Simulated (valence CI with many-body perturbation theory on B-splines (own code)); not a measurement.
## Rf21+: what each term of the Hamiltonian does

Computed by valence CI with perturbative core correlation (CI+MBPT): five valence electrons over a frozen Dirac-Fock core [Xe] 4f14 5d10, a basis of 7 s, 7 p, 7 d, 7 f, 4 g, 2 h functions for each j, with the one-electron correlation potential Σ1 (screened to all orders), the two-electron term Σ2, the three-electron term Σ3, Breit, model QED; selected single and double excitations, second order for the rest, scaled by the run's own slope (own B-spline code, finite nucleus).

No measured spectrum was set against this ion. As an estimate, terms of the open shell hold to a few per cent of their energy, and close levels can change places. Core correlation moves these levels by up to 18000 cm⁻¹, and in measured spectra 5 to 20 % of such shifts remained as error; rates that hang on mixing are uncertain with them. Among the levels kept, up to 510 cm⁻¹ of a level comes from second order outside the variational space, and about a tenth of that is noise between levels of different J, which matters for small intervals. The start configuration was taken from a lighter ion of the sequence.

Each rung adds one term. CI alone is the Dirac-Coulomb CI over the frozen core; QED comes last and gives the full result, which names the levels. Energies are above (5f5/2^3 6s^2) J=9/2 on the same rung, in cm⁻¹.

Levels are named by their leading jj configuration (3d3/2^4 stands for four electrons in 3d with j = 3/2), which in mixed levels can hold well under half, so a name can repeat and another be missing. Letters in brackets count levels of one name in rising energy.

```csv
Level,CI alone
(5f5/2^3 6s^2) J=3/2,19881
(5f5/2^2 5f7/2 6s^2) J=11/2 [a],29288
(5f5/2^3 6s^2) J=5/2,33894
(5f5/2^2 5f7/2 6s^2) J=9/2 [a],41934
(5f5/2^2 5f7/2 6s^2) J=13/2,47098
(5f5/2^2 5f7/2 6s^2) J=3/2 [a],47142
(5f5/2^2 5f7/2 6s^2) J=5/2 [a],48466
(5f5/2^2 5f7/2 6s^2) J=7/2 [a],50386
(5f5/2^2 5f7/2 6s^2) J=7/2 [b],58674
(5f5/2^2 5f7/2 6s^2) J=15/2,59682
(5f5/2^2 5f7/2 6s^2) J=3/2 [b],66554
(5f5/2^2 5f7/2 6s^2) J=1/2,66326
(5f5/2^2 5f7/2 6s^2) J=11/2 [b],67101
(5f5/2^2 5f7/2 6s^2) J=5/2 [b],66843
(5f5/2^2 5f7/2 6s^2) J=9/2 [b],70936
(5f5/2 5f7/2^2 6s^2) J=13/2 [a],71846
```

Question: What do these energies become with core correlation, Breit and QED?

Answer: (5f5/2^3 6s^2) J=3/2 20168 (+287); (5f5/2^2 5f7/2 6s^2) J=11/2 [a] 30316 (+1028); (5f5/2^3 6s^2) J=5/2 33476 (-418); (5f5/2^2 5f7/2 6s^2) J=9/2 [a] 43005 (+1071); (5f5/2^2 5f7/2 6s^2) J=13/2 47597 (+499); (5f5/2^2 5f7/2 6s^2) J=3/2 [a] 49042 (+1899); (5f5/2^2 5f7/2 6s^2) J=5/2 [a] 49208 (+742); (5f5/2^2 5f7/2 6s^2) J=7/2 [a] 51343 (+957); (5f5/2^2 5f7/2 6s^2) J=7/2 [b] 58945 (+271); (5f5/2^2 5f7/2 6s^2) J=15/2 58996 (-686); (5f5/2^2 5f7/2 6s^2) J=3/2 [b] 66803 (+249); (5f5/2^2 5f7/2 6s^2) J=1/2 66883 (+557); (5f5/2^2 5f7/2 6s^2) J=11/2 [b] 67104 (+2.5); (5f5/2^2 5f7/2 6s^2) J=5/2 [b] 67113 (+270); (5f5/2^2 5f7/2 6s^2) J=9/2 [b] 71205 (+269); (5f5/2 5f7/2^2 6s^2) J=13/2 [a] 72834 (+988).

Question: How does the ionisation energy move along the ladder, and which term matters most?

Answer: CI alone 470.23, + Σ1 472.86, + Σ2 475.73, + Σ3 475.57, + Breit 475.59, + QED 475.70 eV. The largest step is Σ2, 2.87 eV, with Σ1 about as large (2.62).

The run behind this needed 23 min (wall time) on one thread of Intel Xeon at 2.3 GHz. The host was shared with other jobs.
